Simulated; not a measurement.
From O to Se: the atomisation energy (no zero-point term)

One atom is swapped for its congeners: C4H8O (ethyl vinyl ether) `C=COCC`; C4H8S (ethyl vinyl sulfide) `C=CSCC`; C4H8Se `C=C[Se]CC`. All are singlets with charge 0.

Shapes, held fixed at every level: PBE0-D4/def2-TZVP. Flexible molecules stand in one conformer, not always the lowest. Programs: an electronic-structure code. Values in eV.

| level | C4H8O | C4H8S | C4H8Se |
| --- | --- | --- | --- |
| HF/def2-TZVPP | 39.96 | 39.03 | 38.26 |
| PBE0-D4/def2-TZVPP | 54.57 | 53.01 | 52.19 |
| wB97M-V/def2-TZVPP | 54.37 | 52.74 | 51.81 |
| B2PLYP/def2-TZVPP | 53.78 | 52.05 | 51.30 |
| CCSD/def2-TZVPP | 52.19 | 50.53 | 49.89 |
| CCSD(T)/def2-TZVPP | 52.96 | 51.29 | 50.66 |

At CCSD(T)/def2-TZVPP the atomisation energy falls at every step, from 52.96 to 50.66 eV. Every level shows the same order. Relativity is left out for Se unless named. Correlated rows may include outer-core shells of Se, which these sets cover unevenly. Spin-orbit coupling, which grows down the group, is left out (summed over each molecule's free atoms 0.02, 0.04, 0.13 eV).

Cost: 12 timed runs behind this (inputs of 13 atoms) took 2.7 s to 3.4 min of wall time each (median 13 s), on 2 to 4 threads of AMD EPYC 7R13 or Arm Neoverse V1, plus one NVIDIA H100 GPU for 4 of the runs. The hosts and some GPUs were shared, so the times are rough. The program was a development build.
